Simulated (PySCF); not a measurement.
Calculation: PySCF with PBE0-D4/def2-TZVP.

```python
import json, numpy as np
from pyscf import gto, dft
from fastk import lowrank_exchange
atoms = """
Si    -1.563323     1.924529    -0.071568
Al    -0.050492    -0.009819     0.050496
Si     2.346284     0.378933     0.443981
Si    -0.826042    -2.312095    -0.328764
H     -3.006276     1.556413    -0.020860
H     -1.331206     2.643856    -1.359744
H     -1.301249     2.898757     1.026660
H      2.602296     1.565551     1.309256
H      3.012619     0.638113    -0.867576
H      3.030967    -0.792102     1.061885
H     -0.161738    -2.879415    -1.539218
H     -2.298149    -2.427355    -0.527099
H     -0.453687    -3.185367     0.822548
"""
def scf(charge, spin, dm0=None):
    mol = gto.M(atom=atoms, basis='def2-tzvp', ecp={}, charge=charge, spin=spin, verbose=4, max_memory=5040)
    mf = dft.KS(mol, xc='pbe0').density_fit(auxbasis="def2-universal-jkfit")
    mf.disp = 'd4'
    mf.grids.level = 3
    mf.conv_tol = 1e-8
    mf.max_cycle = 60
    mf.kernel(dm0)
    if not mf.converged:
        mf = mf.newton().run(mf.mo_coeff, mf.mo_occ).undo_soscf()
    return mf
mf = scf(0, 0)
lowrank_exchange(mf)  # same exchange matrices as the stock routine, built faster for response steps
e, occ = np.ravel(mf.mo_energy), np.ravel(mf.mo_occ)
ev = 27.211386245988
occupied, empty = np.sort(e[occ > 0]) * ev, np.sort(e[occ == 0]) * ev
print("highest occupied levels (eV):", np.round(occupied[-6:], 3))
print("lowest empty levels (eV):", np.round(empty[:6], 3))
res = dict(converged=bool(mf.converged), energy=mf.e_tot, dispersion=float(mf.get_dispersion()) if mf.do_disp() else 0.0, nlc=bool(mf.do_nlc()), nao=mf.mol.nao, cycles=mf.cycles,
           occupied=occupied[-8:].tolist(), empty=empty[:8].tolist(), dipole=mf.dip_moment().tolist(), s2=float(mf.spin_square()[0]),
           mulliken=mf.mulliken_pop(verbose=3)[1].tolist(), meta_lowdin=mf.mulliken_meta(verbose=3)[1].tolist())
mf.grids = dft.gen_grid.Grids(mf.mol).set(level=1).build()  # coarser grid for the response steps
for singlet, n in ((True, 6), (False, 3)):
    td = mf.TDA(); td.singlet = singlet; td.nstates = n; td.conv_tol = 1e-4; td.kernel(); td.analyze(verbose=3)
    res["singlets" if singlet else "triplets"] = dict(e=(td.e * ev).tolist(), converged=np.ravel(td.converged).tolist(), f=td.oscillator_strength().tolist() if singlet else None)
dm = mf.make_rdm1()
res["vertical"] = []
for charge, spin in [(1, 1)]:
    ion = scf(charge, spin, np.array([dm / 2, dm / 2]) if dm.ndim == 2 else dm.sum(0))
    res["vertical"].append(dict(charge=charge, spin=spin, energy=ion.e_tot, converged=bool(ion.converged), s2=float(ion.spin_square()[0]), homo=float(np.ravel(ion.mo_energy)[np.ravel(ion.mo_occ) > 0].max() * ev)))
json.dump(res, open("result.json", "w"))
```

Output (fastk is a local helper that only speeds up exchange builds; the second block of atomic charges is the meta-Löwdin one):

```
nuclear repulsion = 285.919579502698
number of shells = 88
number of NR pGTOs = 324
number of NR cGTOs = 202
basis = def2-tzvp
ecp = {}

******** <class 'pyscf.df.df_jk.DFRKS'> ********
method = DFRKS
initial guess = minao
damping factor = 0
level_shift factor = 0
DIIS = <class 'pyscf.scf.diis.CDIIS'>
diis_start_cycle = 1
diis_space = 8
diis_damp = 0
SCF conv_tol = 1e-08
SCF conv_tol_grad = None
SCF max_cycles = 60
direct_scf = False
XC library pyscf.dft.libxc version 7.1.2
    S. Lehtola, C. Steigemann, M. J. T. Oliveira, and M. A. L. Marques,  SoftwareX 7, 1–5 (2018)
XC functionals = pbe0
    C. Adamo and V. Barone,  J. Chem. Phys. 110, 6158 (1999)
    M. Ernzerhof and G. E. Scuseria,  J. Chem. Phys. 110, 5029 (1999)
radial grids:
    Treutler-Ahlrichs [JCP 102, 346 (1995); DOI:10.1063/1.469408] (M4) radial grids

becke partition: Becke, JCP 88, 2547 (1988); DOI:10.1063/1.454033
grids dens level: 3
symmetrized grids: False
small_rho_cutoff = 0
Initial guess from minao.
tot grids = 164992
******** <class 'pyscf.df.df.DF'> ********
auxbasis = def2-universal-jkfit
Calc dispersion correction with DFTD4.
Parameters: xc=pbe0, atm=True
init E= -1115.43087262039
  HOMO = -0.262764868485983  LUMO = -0.115289723979535  gap/eV = 4.01300
cycle= 1 E= -1115.83279793788  delta_E= -0.402  |g|=  0.2  |ddm|= 2.57
  HOMO = -0.27798400959353  LUMO = -0.11464120741965  gap/eV = 4.44478
cycle= 2 E= -1115.83843257885  delta_E= -0.00563  |g|= 0.133  |ddm|= 0.367
  HOMO = -0.263154053938182  LUMO = -0.0919132995436467  gap/eV = 4.65970
cycle= 3 E= -1115.84410061768  delta_E= -0.00567  |g|= 0.0296  |ddm|= 0.186
  HOMO = -0.269042853266894  LUMO = -0.0977080579298839  gap/eV = 4.66226
cycle= 4 E= -1115.84440255832  delta_E= -0.000302  |g|= 0.00365  |ddm|= 0.0334
  HOMO = -0.268245339387621  LUMO = -0.096904574762112  gap/eV = 4.66242
cycle= 5 E= -1115.84440755639  delta_E= -5e-06  |g|= 0.00131  |ddm|= 0.00599
  HOMO = -0.268432953680301  LUMO = -0.0970503752020058  gap/eV = 4.66356
cycle= 6 E= -1115.84440803834  delta_E= -4.82e-07  |g|= 8.15e-05  |ddm|= 0.0013
  HOMO = -0.268416180130184  LUMO = -0.097037814843457  gap/eV = 4.66344
cycle= 7 E= -1115.8444080412  delta_E= -2.85e-09  |g|= 3.37e-05  |ddm|= 0.000189
  HOMO = -0.268416371046016  LUMO = -0.0970366333341577  gap/eV = 4.66348
Extra cycle  E= -1115.84440804126  delta_E= -6.59e-11  |g|= 3.1e-05  |ddm|= 6.57e-05
converged SCF energy = -1115.84440804126
highest occupied levels (eV): [-9.846 -9.768 -9.732 -9.645 -7.32  -7.304]
lowest empty levels (eV): [-2.641 -0.394 -0.3   -0.048  0.514  0.977]
Calc dispersion correction with DFTD4.
Parameters: xc=pbe0, atm=True
Dipole moment(X, Y, Z, Debye): -0.14692, -0.02828,  0.14263
 ** Mulliken atomic charges  **
charge of    0Si =     -0.11941
charge of    1Al =      0.45473
charge of    2Si =     -0.11868
charge of    3Si =     -0.11934
charge of    4H =     -0.00953
charge of    5H =     -0.01207
charge of    6H =     -0.01038
charge of    7H =     -0.01023
charge of    8H =     -0.01257
charge of    9H =     -0.01028
charge of   10H =     -0.01155
charge of   11H =     -0.00957
charge of   12H =     -0.01112
 ** Mulliken atomic charges  **
charge of    0Si =      0.10551
charge of    1Al =      0.26991
charge of    2Si =      0.10384
charge of    3Si =      0.10559
charge of    4H =     -0.06724
charge of    5H =     -0.06257
charge of    6H =     -0.06485
charge of    7H =     -0.06618
charge of    8H =     -0.06263
charge of    9H =     -0.06654
charge of   10H =     -0.06329
charge of   11H =     -0.06777
charge of   12H =     -0.06379
tot grids = 47840

******** <class 'pyscf.tdscf.rks.TDA'> for <class 'pyscf.df.df_jk.DFRKS'> ********
nstates = 6 singlet
deg_eia_thresh = 1.000e-03
wfnsym = None
conv_tol = 0.0001
eigh lindep = 1e-12
eigh level_shift = 0
eigh max_cycle = 100

Excitation energies (eV)
[3.40501087 3.43363696 5.71475877 5.8821937  5.95710575 5.96483134]

** Singlet excitation energies and oscillator strengths **
Excited State   1:      3.40501 eV    364.12 nm  f=0.0000
Excited State   2:      3.43364 eV    361.09 nm  f=0.0000
Excited State   3:      5.71476 eV    216.95 nm  f=0.0002
Excited State   4:      5.88219 eV    210.78 nm  f=0.0050
Excited State   5:      5.95711 eV    208.13 nm  f=0.0008
Excited State   6:      5.96483 eV    207.86 nm  f=0.0011

******** <class 'pyscf.tdscf.rks.TDA'> for <class 'pyscf.df.df_jk.DFRKS'> ********
nstates = 3 triplet
deg_eia_thresh = 1.000e-03
wfnsym = None
conv_tol = 0.0001
eigh lindep = 1e-12
eigh level_shift = 0
eigh max_cycle = 100

Excitation energies (eV)
[2.81096206 2.82147313 4.93067533]

** Triplet excitation energies and oscillator strengths **
Excited State   1:      2.81096 eV    441.07 nm  f=0.0000
Excited State   2:      2.82147 eV    439.43 nm  f=0.0000
Excited State   3:      4.93068 eV    251.45 nm  f=0.0000

nuclear repulsion = 285.919579502698
number of shells = 88
number of NR pGTOs = 324
number of NR cGTOs = 202
basis = def2-tzvp
ecp = {}

******** <class 'pyscf.df.df_jk.DFUKS'> ********
method = DFUKS
initial guess = minao
damping factor = 0
level_shift factor = 0
DIIS = <class 'pyscf.scf.diis.CDIIS'>
diis_start_cycle = 1
diis_space = 8
diis_damp = 0
SCF conv_tol = 1e-08
SCF conv_tol_grad = None
SCF max_cycles = 60
direct_scf = False
number electrons alpha = 32  beta = 31
XC library pyscf.dft.libxc version 7.1.2
    S. Lehtola, C. Steigemann, M. J. T. Oliveira, and M. A. L. Marques,  SoftwareX 7, 1–5 (2018)
XC functionals = pbe0
    C. Adamo and V. Barone,  J. Chem. Phys. 110, 6158 (1999)
    M. Ernzerhof and G. E. Scuseria,  J. Chem. Phys. 110, 5029 (1999)
radial grids:
    Treutler-Ahlrichs [JCP 102, 346 (1995); DOI:10.1063/1.469408] (M4) radial grids

becke partition: Becke, JCP 88, 2547 (1988); DOI:10.1063/1.454033
grids dens level: 3
symmetrized grids: False
small_rho_cutoff = 0
tot grids = 164992
******** <class 'pyscf.df.df.DF'> ********
auxbasis = def2-universal-jkfit
Calc dispersion correction with DFTD4.
Parameters: xc=pbe0, atm=True
init E= -1115.84330662899
  alpha nocc = 32  HOMO = -0.268418044477995  LUMO = -0.0970387028242197

WARN: beta  nocc = 31  HOMO -0.269016362649812 >= LUMO -0.268418044477994

WARN: HOMO -0.268418044477995 >= LUMO -0.268418044477994

cycle= 1 E= -1115.48289808744  delta_E= 0.36  |g|= 0.167  |ddm|= 0.479
  alpha nocc = 32  HOMO = -0.480912750696481  LUMO = -0.318667460595789
  beta  nocc = 31  HOMO = -0.470700790228824  LUMO = -0.449242482819241
  HOMO = -0.470700790229  LUMO = -0.449242482819  gap/eV = 0.58391
cycle= 2 E= -1115.48720051094  delta_E= -0.0043  |g|= 0.175  |ddm|= 0.481
  alpha nocc = 32  HOMO = -0.45216575744522  LUMO = -0.273172212020365
  beta  nocc = 31  HOMO = -0.439573805035845  LUMO = -0.39788214036369
  HOMO = -0.439573805036  LUMO = -0.397882140364  gap/eV = 1.13449
cycle= 3 E= -1115.51380368891  delta_E= -0.0266  |g|= 0.0213  |ddm|= 0.21
  alpha nocc = 32  HOMO = -0.446401084016278  LUMO = -0.270401175083579
  beta  nocc = 31  HOMO = -0.43391210382023  LUMO = -0.390398390228572
  HOMO = -0.43391210382  LUMO = -0.390398390229  gap/eV = 1.18407
cycle= 4 E= -1115.51416176158  delta_E= -0.000358  |g|= 0.00884  |ddm|= 0.0313
  alpha nocc = 32  HOMO = -0.447199673002107  LUMO = -0.270293656170802
  beta  nocc = 31  HOMO = -0.434556674746997  LUMO = -0.388936911469711
  HOMO = -0.434556674747  LUMO = -0.38893691147  gap/eV = 1.24138
cycle= 5 E= -1115.51423220211  delta_E= -7.04e-05  |g|= 0.00332  |ddm|= 0.0123
  alpha nocc = 32  HOMO = -0.446749502599749  LUMO = -0.270412053924526
  beta  nocc = 31  HOMO = -0.434249098070929  LUMO = -0.388616432838964
  HOMO = -0.434249098071  LUMO = -0.388616432839  gap/eV = 1.24173
cycle= 6 E= -1115.51424595019  delta_E= -1.37e-05  |g|= 0.00124  |ddm|= 0.006
  alpha nocc = 32  HOMO = -0.447073619214443  LUMO = -0.27076408946289
  beta  nocc = 31  HOMO = -0.434579282369455  LUMO = -0.388596715693197
  HOMO = -0.434579282369  LUMO = -0.388596715693  gap/eV = 1.25125
cycle= 7 E= -1115.5142479056  delta_E= -1.96e-06  |g|= 0.000444  |ddm|= 0.00232
  alpha nocc = 32  HOMO = -0.447041725237677  LUMO = -0.270774149020086
  beta  nocc = 31  HOMO = -0.434562712785667  LUMO = -0.38856488489613
  HOMO = -0.434562712786  LUMO = -0.388564884896  gap/eV = 1.25166
cycle= 8 E= -1115.51424818129  delta_E= -2.76e-07  |g|= 0.000104  |ddm|= 0.000806
  alpha nocc = 32  HOMO = -0.447035001086908  LUMO = -0.270772477037507
  beta  nocc = 31  HOMO = -0.434556969954714  LUMO = -0.388561370319133
  HOMO = -0.434556969955  LUMO = -0.388561370319  gap/eV = 1.25160
cycle= 9 E= -1115.51424823215  delta_E= -5.09e-08  |g|= 0.000107  |ddm|= 0.000509
  alpha nocc = 32  HOMO = -0.447036844360607  LUMO = -0.270771081105748
  beta  nocc = 31  HOMO = -0.434556258524001  LUMO = -0.388557741228304
  HOMO = -0.434556258524  LUMO = -0.388557741228  gap/eV = 1.25168
cycle= 10 E= -1115.51424825211  delta_E= -2e-08  |g|= 5.34e-05  |ddm|= 0.00019
  alpha nocc = 32  HOMO = -0.447044383728132  LUMO = -0.270774822878723
  beta  nocc = 31  HOMO = -0.434560079317068  LUMO = -0.388561357013026
  HOMO = -0.434560079317  LUMO = -0.388561357013  gap/eV = 1.25169
cycle= 11 E= -1115.51424828216  delta_E= -3.01e-08  |g|= 6.83e-05  |ddm|= 0.000426
  alpha nocc = 32  HOMO = -0.447045232891913  LUMO = -0.270773206034352
  beta  nocc = 31  HOMO = -0.434558742317494  LUMO = -0.388559954651408
  HOMO = -0.434558742317  LUMO = -0.388559954651  gap/eV = 1.25169
cycle= 12 E= -1115.51424830683  delta_E= -2.47e-08  |g|= 6.44e-05  |ddm|= 0.000348
  alpha nocc = 32  HOMO = -0.447049558331688  LUMO = -0.270775277439464
  beta  nocc = 31  HOMO = -0.434560677842818  LUMO = -0.388561844352633
  HOMO = -0.434560677843  LUMO = -0.388561844353  gap/eV = 1.25169
cycle= 13 E= -1115.51424835671  delta_E= -4.99e-08  |g|= 5.97e-05  |ddm|= 0.000752
  alpha nocc = 32  HOMO = -0.447052433177976  LUMO = -0.270773783251622
  beta  nocc = 31  HOMO = -0.434559576021398  LUMO = -0.388558893819777
  HOMO = -0.434559576021  LUMO = -0.38855889382  gap/eV = 1.25174
cycle= 14 E= -1115.51424847686  delta_E= -1.2e-07  |g|= 4.53e-05  |ddm|= 0.00217
  alpha nocc = 32  HOMO = -0.447059037337151  LUMO = -0.270773839987836
  beta  nocc = 31  HOMO = -0.434563791762553  LUMO = -0.388555381267627
  HOMO = -0.434563791763  LUMO = -0.388555381268  gap/eV = 1.25195
cycle= 15 E= -1115.51424860504  delta_E= -1.28e-07  |g|= 1.94e-05  |ddm|= 0.00396
  alpha nocc = 32  HOMO = -0.447059595968542  LUMO = -0.270774513732499
  beta  nocc = 31  HOMO = -0.434562715590815  LUMO = -0.388557022056718
  HOMO = -0.434562715591  LUMO = -0.388557022057  gap/eV = 1.25188
cycle= 16 E= -1115.51424862413  delta_E= -1.91e-08  |g|= 6.33e-06  |ddm|= 0.00173
  alpha nocc = 32  HOMO = -0.44706003775137  LUMO = -0.270774242769679
  beta  nocc = 31  HOMO = -0.434561255470488  LUMO = -0.388558366853475
  HOMO = -0.43456125547  LUMO = -0.388558366853  gap/eV = 1.25180
cycle= 17 E= -1115.5142486254  delta_E= -1.27e-09  |g|= 2.1e-06  |ddm|= 0.000446
  alpha nocc = 32  HOMO = -0.447059888516065  LUMO = -0.270774254185746
  beta  nocc = 31  HOMO = -0.434560833171615  LUMO = -0.388558607820698
  HOMO = -0.434560833172  LUMO = -0.388558607821  gap/eV = 1.25178
Extra cycle  E= -1115.51424862541  delta_E= -1.05e-11  |g|= 1.45e-06  |ddm|= 5.57e-06
converged SCF energy = -1115.51424862541  <S^2> = 0.75832705  2S+1 = 2.0083098
```

Cost: roughly 5 core-minutes.
